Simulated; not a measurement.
Results of a calculation; reference values are marked as such.
The bohrium ion Bh4+, 103 electrons, occupied as [Rn] 5f14 6d3.

Code: a radial shooting solver on a logarithmic mesh with Libxc functionals. Model: Dirac Kohn-Sham, BLYP, spin-unpolarised, spherical densities, finite nucleus; open shells fill j = l - 1/2 first; Fermi nuclear charge, rms radius 5.97 fm (estimated from 0.836 A^(1/3) + 0.57 fm).

Energy parts (hartree):
| part | energy |
|---|---|
| total | -41791.1190 |
| kinetic | 56863.3519 |
| electron-nucleus | -112998.8854 |
| Hartree | 14985.5003 |
| exchange-correlation | -641.0859 |

Orbitals (lengths in bohr, moments of r in powers of bohr; r(max) is where P^2 peaks; r(90%) holds 90 % of the orbital's charge):
orbital	occ.	eigenvalue (hartree)	r(max)	<r^4>	<r^2>	r(90%)
1s1/2	2	-6221.667	0.005945	8.337e-08	0.0001652	0.0202
2s1/2	2	-1237.608	0.03779	0.00001033	0.002366	0.0706
2p1/2	2	-1203.108	0.02538	5.526e-06	0.001554	0.0600
2p3/2	4	-894.6985	0.03651	0.00001445	0.002704	0.0767
3s1/2	2	-328.1039	0.1081	0.0003693	0.01551	0.172
3p1/2	2	-311.5032	0.09875	0.0003014	0.01364	0.164
3p3/2	4	-237.7271	0.1204	0.0006032	0.01961	0.195
3d3/2	4	-211.6725	0.09141	0.0003668	0.01443	0.173
3d5/2	6	-198.3549	0.09684	0.0004400	0.01597	0.181
4s1/2	2	-92.07537	0.2393	0.007022	0.07006	0.357
4p1/2	2	-84.09604	0.2338	0.006841	0.06835	0.355
4p3/2	4	-63.47391	0.2740	0.01250	0.09295	0.412
4d3/2	4	-50.98570	0.2601	0.01207	0.08906	0.411
4d5/2	6	-47.49895	0.2707	0.01404	0.09624	0.426
4f5/2	6	-31.06208	0.2230	0.01203	0.08407	0.412
4f7/2	8	-30.05698	0.2275	0.01291	0.08728	0.419
5s1/2	2	-23.68593	0.4804	0.1066	0.2768	0.700
5p1/2	2	-20.22496	0.4866	0.1188	0.2900	0.721
5p3/2	4	-14.55033	0.5640	0.2190	0.3934	0.839
5d3/2	4	-9.49898	0.5882	0.3087	0.4566	0.917
5d5/2	6	-8.67707	0.6111	0.3648	0.4960	0.956
6s1/2	2	-5.04964	0.9778	2.162	1.236	1.49
6p1/2	2	-3.90206	1.039	3.068	1.456	1.63
5f5/2	6	-2.89029	0.6804	1.108	0.7893	1.26
6p3/2	4	-2.86379	1.241	6.530	2.119	1.97
5f7/2	8	-2.73947	0.6945	1.241	0.8322	1.29
6d3/2	3	-1.58248	1.533	20.25	3.621	2.63
7s1/2	0	-1.49952	2.208	55.80	6.333	3.36
6d5/2	0	-1.49698	1.612	24.48	3.991	2.76
7p1/2	0	-1.21275	2.486	90.88	8.067	3.80
7p3/2	0	-1.03153	2.931	159.3	10.75	4.36
6f5/2	0	-0.65352	3.039	268.2	13.33	5.03
6f7/2	0	-0.64846	3.081	279.2	13.63	5.08

The highest occupied level is 6d3/2 at -43.062 eV. The density falls to 0.001 e/bohr^3 at r = 3.39 bohr. For comparison, the ionisation energy in NIST's Atomic Spectra Database is 49.0 eV (semi-empirical). In exact Kohn-Sham theory the highest level is minus the ionisation energy, but local and semilocal functionals leave it too shallow, through self-interaction and a potential that decays too fast; potentials with the right tail come closer. Summed over all electrons, <r^2> = 46.72 bohr^2, which gives a Langevin (diamagnetic) susceptibility term of -37 x 10^-6 cm^3/mol.

Beside tabulated values, note that spin-unpolarised runs miss the spin-polarisation part of the exchange energy of open shells.

The run behind this took 0.3 s of wall time on one thread (processor not recorded).
